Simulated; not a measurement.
Reactions of `C[O][Ti]([Cl])([O]C)[O]C`.

Gas-phase electronic energies from the program, PBE0-D4/def2-TZVP geometries. CCSD(T)/CBS adds triple-zeta CCSD(T) − MP2 to the extrapolated MP2 energy (def2 sets, frozen cores). This one scheme is used for every species. Functionals use def2-TZVPP. For Ti outer-core shells are correlated without core-valence functions, which leaves a few kJ/mol of doubt a bond. Scalar relativity is left out up to krypton. Each species was taken in one conformer, which may not be the lowest.

```tsv
reaction	r2SCAN-D4 (eV)	HF/CBS(def2) (eV)	CCSD(T)/CBS(def2) (eV)
`C[O][Ti]([Cl])([O]C)[O]C` + `CO[SiH2]C#N` → `C[O][Ti]([O]C)([O]C)[O]C` + `N#C[SiH2]Cl`	0.52	0.62	0.53
`C[O][Ti]([Cl])([O]C)[O]C` + `CO[Si](O)(O)O` → `C[O][Ti]([O]C)([O]C)[O][Si](O)(O)O` + `CCl`	-0.13	-0.16	-0.21
`C[O][Ti]([Cl])([O]C)[O]C` + diethylamine → `CC[N](CC)[Ti]([Cl])([O]C)[O]C` + CH₃OH	0.57	0.88	0.41
`C[O][Ti]([Cl])([O]C)[O]C` + orthosilicic acid → `C[O][Ti]([O]C)([O]C)[O][Si](O)(O)O` + HCl	0.27	0.23	0.20
`C[O][Ti]([Cl])([O]C)[O]C` + CH₃OH → `C[O][Ti]([O]C)([O]C)[O]C` + HCl	0.44	0.46	0.44
```

Largest T1 diagnostic: 0.022, for `C[O][Ti]([Cl])([O]C)[O]C`.

Wall-clock times of runs on species here: PBE0-D4/def2-TZVP vibrational analysis (8 runs), 1.5 s to 4.1 min each. They ran on 2 to 4 threads of Arm Neoverse N1 or Arm Neoverse V2 (where recorded). Some shared hosts; development build.
